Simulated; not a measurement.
`C[SiH](O)CF` → `OCF` + `C[SiH]` at 298.15 K and 1 bar (silylene formation by 1,1-elimination).

Calculated with an electronic-structure code (gas phase, PBE0-D4/def2-TZVP geometries, no zero-point term in ΔE). CCSD(T)/CBS adds triple-zeta CCSD(T) − MP2 to the extrapolated MP2 energy (def2 sets, frozen cores). This one scheme is used for every species. One conformer a species, not always the lowest.

```csv
species,CCSD(T)/CBS energy (Eh),H − E (kJ/mol),S (J/(mol·K))
`C[SiH](O)CF`,-544.41681,257.9,357.5
`OCF`,-214.81254,130.4,256.5
`C[SiH]`,-329.46712,122.3,261.2
```

H − E and S are ideal-gas, rigid-rotor, harmonic terms from PBE0-D4/def2-TZVP, for one conformer and one mirror image of each species. 1 Eh = 2625.50 kJ/mol, R = 8.31446 J/(mol·K).

Q: By hand: ΔE, ΔH, ΔS and ΔG.

A: ΔE = (-214.81254) + (-329.46712) − (-544.41681) = 0.13715 Eh = 360.1 kJ/mol. Δ(H − E) = 130.4 + 122.3 − 257.9 = -5.2, so ΔH = 354.9 kJ/mol. ΔS = 256.5 + 261.2 − 357.5 = 160.2 J/(mol·K). ΔG = 354.9 − 298.15 × (160.2)/1000 = 307.1 kJ/mol.

Q: By hand: the equilibrium constant, and the temperature at which ΔG would vanish if ΔH and ΔS stayed fixed.

A: log₁₀ K = −ΔG/(RT ln 10) = -53.8. ΔG = 0 at ΔH/ΔS = 2215 K.

The number of gas molecules changes by +1, which sets the sign of ΔS. A doubt of 5 kJ/mol in ΔE shifts log₁₀ K by 0.9 here. Other conformers and mirror images would add mixing entropy, several J/(mol·K) or more a flexible species. Modes under 60 cm⁻¹, often nearly free rotors, make the harmonic entropy too high. These are equilibria of isolated gas molecules and say nothing of rates. Largest T1 diagnostic: 0.012 (customary marks: 0.02 for closed shells, 0.045 for open ones).

Wall times of runs on species here (6 to 12 atoms): PBE0-D4/def2-TZVP relaxation (3 runs), 6.5 to 34 s each; PBE0-D4/def2-TZVP vibrational analysis (3 runs), 24 s to 2.9 min each. They ran on 2 to 4 threads of Intel Xeon Platinum 8259CL (where recorded). Some hosts were shared with other jobs. The program was a development build.
